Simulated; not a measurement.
Here is a job for the program.
Input:
```yaml
crystal:
  periodic: [false, false, false]
  atoms:
    - {symbol: C, position_ang: [-0.00131604, 0.04523262, -1.08238306]}
    - {symbol: Cl, position_ang: [0.00077875, -0.02676598, 0.64048998]}
    - {symbol: H, position_ang: [-0.03211593, 1.09416315, -1.42147319]}
    - {symbol: H, position_ang: [0.90873300, -0.42897516, -1.48626886]}
    - {symbol: H, position_ang: [-0.88195964, -0.48156210, -1.48628921]}
basis:
  gaussian:
    orbitals: cc-pVTZ
hamiltonian:
  xc: blyp
total_charge: 1
magnetization: {spin_polarized: true, initial_magnetization: 1}
```

Task: What <S^2> does BLYP/cc-pVTZ give?

Result: 0.752

Task: Estimate the number of basis functions that BLYP/cc-pVTZ returns for this input.

Result: 106

Task: Roughly what does it cost on one core?

Result: very roughly 13 core-seconds.
